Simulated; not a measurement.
V (SMILES [V]), quartet.

The program was given this input:
Input:
```yaml
crystal:
  periodic: [false, false, false]
  atoms:
    - {symbol: V, position_ang: [0.00000000, 0.00000000, 0.00000000]}
basis:
  gaussian:
    orbitals: cc-pVDZ
hamiltonian:
  xc: {name: BHLYP}
magnetization: {spin_polarized: true, initial_magnetization: 3}
accuracy: high
```

What does this run give for the number of basis functions, <S^2>, total energy?


```json
{
  "number_of_basis_functions": "43",
  "<S^2>": "3.754",
  "total_energy": "-943.8995 Eh"
}
```
